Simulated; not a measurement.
Reaction (ligand exchange at the Si–F bond): `C[Si](N)(N)F` + NH₃ → `C[Si](N)(N)N` + H–F

Gas-phase electronic energies from the program, PBE0-D4/def2-TZVP geometries. CBS: MP2 limit from def2 TZ/QZ plus the TZ coupled-cluster correction, frozen cores. This one scheme is used for every species. DFT in def2-TZVPP. HSE06 is defined as in plane-wave codes. Each species was taken in one conformer, which may not be the lowest.

```csv
level,ΔE (kJ/mol),difference from CCSD(T)/CBS
LDA (SPW92),96.0,-3.3
BLYP-D4,103.4,4.1
r2SCANh-D4,105.9,6.6
r2SCAN0-D4,104.8,5.5
HSE06-D4,98.1,-1.2
BHLYP-D4,107.5,8.2
CAM-B3LYP-D4,107.5,8.2
PBE0,102.3,3.0
r2SCAN0,106.3,7.0
CCSD(T)/def2-SVP,104.4,5.1
HF/def2-TZVPP,118.2,18.9
MP2/def2-TZVPP,96.6,-2.7
SCS-MP2/def2-TZVPP,101.4,2.1
CCSD(T)/def2-TZVPP,99.9,0.6
HF/def2-QZVPP,119.3,20.0
CCSD/CBS(def2),101.8,2.5
CCSD(T)/CBS,99.3,0
```

**Question.** What do rigid-rotor, harmonic-oscillator terms from PBE0-D4/def2-TZVP frequencies (298.15 K, 1 bar) make of the CCSD(T)/CBS value? (Estimate.)

**Answer.** Computed: ΔZPE = -3.9 kJ/mol, ΔH = +96.1 kJ/mol, ΔS = -8 J/(mol·K), ΔG = +98.4 kJ/mol.

Largest T1 diagnostic among the species: 0.010.

Leaving LDA and LC-ωPBE aside and taking each functional with its dispersion term where it has one, the values, not all of them listed here, spread over 18.3 kJ/mol, from revPBE-D4 to B97M-V. LDA lies −6.6 kJ/mol from PBE without D4. In def2-TZVPP, CCSD(T) changes the Hartree–Fock value by −18.3 kJ/mol (the triples alone add −2.5 kJ/mol) and MP2 changes it by −21.6 kJ/mol. At CCSD(T), def2-SVP lies +5.1 kJ/mol from the extrapolated value and def2-TZVPP +0.6 kJ/mol.

CCSD(T)/CBS has its own doubt, a few kJ/mol and more with outer-core shells, so smaller differences from it don't rank the levels.

Wall times of runs on species here (2 to 14 atoms): BLYP-D4/def2-TZVPP single point (4 runs), 0.15 to 2.3 s each; LC-wPBE/def2-TZVPP single point (2 runs), 0.75 to 1.9 s each; BHLYP-D4/def2-TZVPP single point (4 runs), 0.2 to 3 s each; r2SCANh-D4/def2-TZVPP single point (4 runs), 0.45 to 4.1 s each; PBE0-D4/def2-TZVP relaxation (4 runs), 0.76 to 28 s each; PBE0-D4/def2-TZVP vibrational analysis (4 runs), 1.2 s to 2.9 min each. They ran on 2 to 4 threads of various AMD EPYC and Intel Xeon processors (where recorded). Some hosts were shared, and the program was a development build.
